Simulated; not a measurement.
Reactions of CH₅InO₂S, SMILES `C[O][In]([OH])[SH]`.

Computed with an electronic-structure code on PBE0-D4/def2-TZVP structures; ΔE is electronic, products minus reactants. CBS: MP2 limit from def2 TZ/QZ plus the TZ coupled-cluster correction, frozen cores. This one scheme is used for every species. DFT in def2-TZVPP. Elements past krypton have def2 core potentials. For Br, Ga, Ge, In, Sn outer-core shells are correlated without core-valence functions, which leaves a few kJ/mol of doubt a bond. Scalar relativity is left out up to krypton. Each species was taken in one conformer, which may not be the lowest.

```json
{"reaction": "`C[O][In]([OH])[SH]` + `O[SiH](S)Cl` → `CO[SiH](S)Cl` + `[OH][In]([OH])[SH]`", "PBE-D4 (eV)": "-0.05", "CCSD(T)/CBS(def2) (eV)": "-0.06"}
{"reaction": "`C[O][In]([OH])[SH]` + H–F → `[OH][In]([F])[SH]` + CH₃OH", "PBE-D4 (eV)": "-0.43", "CCSD(T)/CBS(def2) (eV)": "-0.34"}
{"reaction": "`C[O][In]([OH])[SH]` + `C=[C]([GeH3])Br` → `C[O][In]([OH])[Br]` + `C=[C](S)[GeH3]`", "PBE-D4 (eV)": "-0.53", "CCSD(T)/CBS(def2) (eV)": "-0.56"}
{"reaction": "`C[O][In]([OH])[SH]` + HBr → `[OH][In]([SH])[Br]` + CH₃OH", "PBE-D4 (eV)": "-1.17", "CCSD(T)/CBS(def2) (eV)": "-1.19"}
{"reaction": "`C[O][In]([OH])[SH]` + `CC(C)[O][Sn][Cl]` → `C[O][In]([OH])[O]C(C)C` + `[SH][Sn][Cl]`", "PBE-D4 (eV)": "0.35", "CCSD(T)/CBS(def2) (eV)": "0.37"}
{"reaction": "`C[O][In]([OH])[SH]` + `[OH][AlH][SH]` → `C[O][AlH][SH]` + `[OH][In]([OH])[SH]`", "PBE-D4 (eV)": "-0.06", "CCSD(T)/CBS(def2) (eV)": "-0.04"}
{"reaction": "`C[O][In]([OH])[SH]` + `BCC(C)C` → `C[CH](C)[In]([OH])[SH]` + `BCOC`", "PBE-D4 (eV)": "0.77", "CCSD(T)/CBS(def2) (eV)": "0.90"}
{"reaction": "`C[O][In]([OH])[SH]` + `CC(C)[O][GaH][Cl]` → `C[O][In]([SH])[O]C(C)C` + `[OH][GaH][Cl]`", "PBE-D4 (eV)": "-0.05", "CCSD(T)/CBS(def2) (eV)": "-0.07"}
```

Largest T1 diagnostic: 0.016, for `[OH][In]([OH])[SH]`.

Wall times of runs on species here (2 to 19 atoms): PBE-D4/def2-TZVPP single point (23 runs), 0.2 to 19 s each on 2 to 4 threads, plus one NVIDIA H100 GPU for 5 of the runs; PBE0-D4/def2-TZVP vibrational analysis (12 runs), 1.2 s to 4.3 min each on 2 to 4 threads, plus one NVIDIA H100 GPU for one of the runs. They ran on various AMD EPYC and Arm Neoverse processors (where recorded). Some hosts and some GPUs were shared with other jobs. The program was a development build.
